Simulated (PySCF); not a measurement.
Isomers of C5H5NO. Computed with TDDFT CAM-B3LYP/def2-SVPD, vertical, gas phase, core orbitals frozen in the response (PySCF 2.14.0, density-fitted response routines). Geometries: GFN2-xTB; one conformer of each isolated species. Triplets are in the Tamm–Dancoff approximation.

Task: Rank by computed LUMO energy, highest first.
A. `Oc1cccnc1`
B. `C=Nc1ccoc1`
C. `[O-][n+]1ccccc1`
D. `C=C=C=CC(N)=O`
E. `Oc1ccncc1`

Result: E (0.53 eV), A (0.22 eV), B (0.02 eV), C (-0.30 eV), D (-1.47 eV).

| SMILES | LUMO (eV) | first f ≥ 0.01 (nm) | HOMO (eV) | S1 (eV) | f (S1) | gap (eV) | S1 mainly |
| --- | --- | --- | --- | --- | --- | --- | --- |
| Oc1ccncc1 | 0.53 | 197 | -8.76 | 5.33 | 0.000 | 9.28 | H-1→L (97%) |
| Oc1cccnc1 | 0.22 | 237 | -8.25 | 5.08 | 0.004 | 8.47 | H-1→L (97%) |
| C=Nc1ccoc1 | 0.02 | 283 | -7.82 | 4.38 | 0.041 | 7.84 | H→L (51%) |
| [O-][n+]1ccccc1 | -0.30 | 276 | -7.67 | 4.48 | 0.000 | 7.37 | H-1→L (97%) |
| C=C=C=CC(N)=O | -1.47 | 248 | -8.77 | 3.74 | 0.000 | 7.29 | H-1→L (82%) |

H and L stand for HOMO and LUMO.

- `Oc1ccncc1`: Löwdin shares by element: HOMO carbon 34% or more, oxygen 22%, nitrogen 19% (atoms not listed hold the other 25%); LUMO carbon 72% or more (atoms not listed hold the other 28%).
- `Oc1cccnc1`: Löwdin shares by element: HOMO carbon 52% or more, oxygen 20% (atoms not listed hold the other 28%); LUMO carbon 53% or more, nitrogen 22% (atoms not listed hold the other 26%).
- `C=Nc1ccoc1`: Löwdin shares by element: HOMO carbon 62% or more, nitrogen 12% (atoms not listed hold the other 26%); LUMO carbon 49% or more, nitrogen 26% (atoms not listed hold the other 25%).
- `[O-][n+]1ccccc1`: Löwdin shares by element: HOMO oxygen 46%, carbon 22% or more, nitrogen 13% (atoms not listed hold the other 20%); LUMO carbon 28% or more, nitrogen 22%, oxygen 16% (atoms not listed hold the other 34%).
- `C=C=C=CC(N)=O`: Löwdin shares by element: HOMO carbon 83% or more (atoms not listed hold the other 17%); LUMO carbon 74% or more (atoms not listed hold the other 26%).

Cost: 5 timed runs behind this (TDDFT CAM-B3LYP/def2-SVPD; inputs of 12 atoms) needed 27 to 43 s of wall time each (median 30 s), on one thread (processor not recorded).
